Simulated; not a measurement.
Compare A (`[O-][n+]1ccccc1`) with its isomer B (`Oc1cccnc1`).

Calculated with an electronic-structure code (gas phase, PBE0-D4/def2-TZVP geometries, no zero-point term in ΔE). CBS: MP2 limit from def2 TZ/QZ plus the TZ coupled-cluster correction, frozen cores. DFT in def2-TZVPP. One conformer a species, not always the lowest.

(1) Which isomer does CCSD(T)/CBS put lower? Give the gap. (Estimate.)

(2) Give E(B) − E(A) in kcal/mol with CCSD(T)/def2-TZVPP, CCSD/def2-TZVPP, LDA (SPW92), CCSD(T)/def2-SVP, HF/def2-TZVPP, ωB97M-V, BLYP-D4. (Best estimate.)

(3) Does the order hold for the free energy at 298.15 K (harmonic terms from PBE0-D4)? (Best estimate.)

Largest T1 diagnostic: 0.018.

Answers

(1) The program gave: B, by 38.9 kcal/mol.

(2) The calculation gave: CCSD(T)/def2-TZVPP -39.8, CCSD/def2-TZVPP -42.4, LDA (SPW92) -31.2, CCSD(T)/def2-SVP -39.9, HF/def2-TZVPP -48.9, ωB97M-V -40.5, BLYP-D4 -31.9. None reverses the order clearly.

(3) The calculation gave: Yes: G(B) − G(A) = -39.5 kcal/mol, for one conformer each.

Leaving LDA and LC-ωPBE aside and taking each functional with its dispersion term where it has one, the values, not all of them listed here, spread over 10.5 kcal/mol, from BHLYP-D4 to revPBE-D4. At CCSD(T), def2-SVP lies −1.0 kcal/mol from the extrapolated value and def2-TZVPP −0.9 kcal/mol.

Wall times of runs on species here (12 atoms): BLYP-D4/def2-TZVPP single point (2 runs), 3 to 4.2 s each; LC-wPBE/def2-TZVPP single point (2 runs), 5.5 to 6 s each; CCSD(T)/def2-SVP single point (2 runs), 9 to 14 s each; CCSD(T)/def2-TZVPP single point (2 runs), 5.4 to 6.2 min each. They ran on 4 threads of Intel Xeon. The hosts were shared, and the program was a development build.
